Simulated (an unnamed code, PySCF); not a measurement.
IRb, charge -1, doublet, at the geometry of the source list (a state made from the parent by changing its charge; the spin is typed, not shown lowest) (core potentials on I, Rb) (a gas-phase anion, which may not be bound at this level), with bond 1-2 at 2.4 times its length. Base run: CASSCF(3,4)/def2-SVP (PySCF).

The PySCF input:
```python
from pyscf import gto, scf, mcscf
import numpy

mol = gto.Mole()
mol.atom = '''
    Rb   -4.084240   -3.052920   -3.548440
    I     1.074800    0.803400    0.933800
'''
mol.basis = 'def2-svp'
mol.ecp = {'I': 'def2-svp', 'Rb': 'def2-svp'}
mol.charge = -1
mol.spin = 1
mol.verbose = 4
mol.build()

mf = scf.ROHF(mol)
mf.kernel()
mc = mcscf.CASSCF(mf, 4, 3)
mc.fix_spin_(ss=0.75)
mc.kernel()
occ = numpy.linalg.eigvalsh(mc.fcisolver.make_rdm1(mc.ci, mc.ncas, mc.nelecas))[::-1]
ss = mc.fcisolver.spin_square(mc.ci, mc.ncas, mc.nelecas)[0]
print('natural occupations', occ.round(4), ' <S^2>', round(ss, 4))
```

Programs used: unnamed code, PySCF; a row that names a program was run with it.

Each row names what was changed in the base input (with any setting that the change needs).

```tsv
change	ΔE vs base (mEh)	natural occupations	<S^2> of the state	outcome
base	0.000	1.99 1.00 0.00 0.00	0.75	converged
code = unnamed; correction = SC-NEVPT2, all electrons	?	-	-	converged
active space = 7 electrons, 8 orbitals	?	?	0.75	converged
solver = newton	-2.259	1.99 1.00 0.01 0.00	0.75	converged
state_average = 2 states	-	-	-	not converged
active space = 5 electrons, 6 orbitals	?	?	0.75	converged
active space = 7 electrons, 6 orbitals	5.633	2.00 2.00 2.00 1.00 0.00 0.00	0.75	converged
conv_tol = 1e-5	5.633	2.00 1.00 0.00 0.00	0.75	converged
code = unnamed	-2.260	-	-	converged
orbitals = fixed (CASCI)	5.633	2.00 1.00 0.00 0.00	0.75	converged
active space = 3 electrons, 3 orbitals	5.633	2.00 1.00 0.00	0.75	converged
```

**Question.** What belongs in the gaps?

**Answer.** 
- code = unnamed; correction = SC-NEVPT2, all electrons, ΔE vs base (mEh): -180.2
- active space = 7 electrons, 8 orbitals, ΔE vs base (mEh): -42.075
- active space = 7 electrons, 8 orbitals, natural occupations: 1.98 1.98 1.98 1.00 0.01 0.01 0.01 0.01
- active space = 5 electrons, 6 orbitals, ΔE vs base (mEh): -20.329
- active space = 5 electrons, 6 orbitals, natural occupations: 1.98 1.98 1.00 0.01 0.01 0.01

Active orbitals are taken around the Fermi level unless the row says otherwise; CASSCF can end in different local minima, and two programs can end on different orbitals. The rows at 5.633 mEh have the energy of the ROHF start: the three CASSCF runs among them met the convergence test without recovering any correlation, and are not the best solutions for their active spaces. The base run is not the lowest (3,4) solution either, as the Newton row shows. State-averaged rows give the lowest state.

Open shells are given as the SCF converged; they aren't shown to be the lowest states, and a large step between rows can be another state.

A gas-phase anion may not be bound at this level; its values then depend on the basis.
